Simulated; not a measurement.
`N[CH2][GeH2][OH]` and `[OH][GeH2][CH2][GeH2][OH]` differ in one atom or group.

PBE0-D4/def2-TZVP geometries, multiplicity 1. Each molecule was computed in one conformer, which needn't be the lowest.

Scalar relativity is left out up to krypton.

| property | `N[CH2][GeH2][OH]` |
| --- | --- |
| HOMO–LUMO gap (PBE/def2-TZVPP) / eV | 4.97 |
| LUMO energy (ωB97M-V/def2-TZVPP) / eV | 1.95 |
| LUMO energy (PBE0/def2-TZVPP) / eV | 0.34 |
| HOMO–LUMO gap (B3LYP/def2-TZVPP) / eV | 6.77 |
| HOMO energy (PBE/def2-TZVPP) / eV | -5.50 |
| HOMO energy (PBE0/def2-TZVPP) / eV | -6.96 |

(1) What does the change do to each property? (Best estimate.)

## Answers

(1) The program gave:
```
                             property  `[OH][GeH2][CH2][GeH2][OH]`  shift
  HOMO–LUMO gap (PBE/def2-TZVPP) / eV                         5.42   0.45
LUMO energy (ωB97M-V/def2-TZVPP) / eV                         1.59  -0.36
   LUMO energy (PBE0/def2-TZVPP) / eV                        -0.06  -0.40
HOMO–LUMO gap (B3LYP/def2-TZVPP) / eV                         7.30   0.53
    HOMO energy (PBE/def2-TZVPP) / eV                        -6.34  -0.84
   HOMO energy (PBE0/def2-TZVPP) / eV                        -7.90  -0.94
```

With PBE0 the HOMO falls by 0.94 eV and the LUMO falls by 0.40 eV, so the gap widens by about 0.54 eV. PBE moves the HOMO by -0.84 eV and ωB97M-V by -0.89 eV.

B3LYP here is the variant with VWN-RPA as its local correlation; programs differ in this.

Positive LUMOs are unbound, so they and the gaps depend on the basis.

Wall times of runs on species here (11 to 13 atoms): PBE0-D4/def2-TZVPP single point (2 runs), 3.2 to 14 s each on 2 to 4 threads, plus one NVIDIA H100 GPU for one of the runs; PBE0-D4/def2-TZVP vibrational analysis, 2.6 min on 4 threads. They ran on AMD EPYC 7R13 or Arm Neoverse V1. The hosts and some GPUs were shared, and the program was a development build.
